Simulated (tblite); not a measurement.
C8H11PS.
Cartesian coordinates in Å at the GFN2-xTB level; atoms count from 1:
```
atom  x, y, z in Å
C1     3.288   -0.367   -0.125
S2     2.068   -0.415    1.225
C3     0.680    0.382    0.422
C4     0.900    1.674   -0.034
C5    -0.043    2.425   -0.692
P6    -1.660    1.906   -1.024
C7    -1.641    0.313   -0.309
C8    -2.940   -0.438   -0.402
C9    -0.545   -0.282    0.311
C10   -0.709   -1.666    0.866
H11    4.174   -0.866    0.254
H12    2.892   -0.904   -0.981
H13    3.525    0.658   -0.393
H14    1.872    2.116    0.148
H15    0.224    3.423   -1.016
H16   -3.297   -0.722    0.588
H17   -2.822   -1.351   -0.987
H18   -3.698    0.180   -0.879
H19   -1.074   -2.344    0.096
H20    0.233   -2.043    1.252
H21   -1.434   -1.661    1.679
```

Computed values, GFN2-xTB/tblite, gas phase, harmonic and unscaled. The method is semi-empirical: single wavenumbers can be off by several per cent or more. One conformer, not necessarily the lowest. The optimisation stopped once no atom felt more than 0.01 eV/Å.

Lowest wavenumbers of the output (negative numbers stand for imaginary wavenumbers):
```
mode    cm-1
  1     -26.7
  2      71.6
  3     109.1
  4     119.9
  5     130.7
  6     188.4
  7     218.4
  8     249.2
```

Task: Is this structure a minimum?

Result: Not by this Hessian. 1 mode is imaginary beyond 20i (27i cm⁻¹), so at this level the point lies at or near a first-order saddle. The curvature is small, so loose convergence or finite differences may be the whole cause.

Task: Which atoms move in the imaginary mode?

Result: 27i: C1 (S-methyl carbon) 38 %, H13 (methyl hydrogen) 18 %, H12 (methyl hydrogen) 16 %, S2 (sulfide sulfur) 12 %. These are shares of the mass-weighted motion.

Task: What is the remedy?

Result: Step along that mode in both directions, optimise again with tighter thresholds and repeat the frequencies. The zero-point energy of this point (103.1 kcal/mol) counts the 56 real modes alone, and thermal corrections from it aren't those of a minimum.
